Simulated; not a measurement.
All-electron atom: Ni17+ in [Ne] 3s1 (the NIST ground configuration).

All-electron calculation, Dirac Kohn-Sham, PBE, spin-unpolarised, spherical densities, finite nucleus; Fermi nuclear charge, rms radius 3.7757 fm. Program: a radial shooting solver on a logarithmic mesh with Libxc functionals.

Energy parts (hartree):
| part | energy |
|---|---|
| total | -1372.50264 |
| kinetic | 1397.10367 |
| electron-nucleus | -3004.43076 |
| Hartree | 280.27264 |
| exchange-correlation | -45.44820 |

Orbitals (lengths in bohr, moments of r in powers of bohr):
orbital  occ.  eigenvalue (hartree)     <r^2>
1s1/2       2             -324.7587  0.003930
2s1/2       2             -57.91402   0.06836
2p1/2       2             -53.52499   0.05350
2p3/2       4             -52.86026   0.05494
3s1/2       1             -21.67392    0.4213
3p1/2       0             -20.29473    0.4072
3p3/2       0             -20.14742    0.4134
4s1/2       0             -11.25837     1.480

The highest occupied level is 3s1/2 at -589.78 eV. The electron density at the nucleus is 1.961e+04 e/bohr^3.

Run time: the calculation behind this needed 0.05 s of wall time on one thread (processor not recorded).
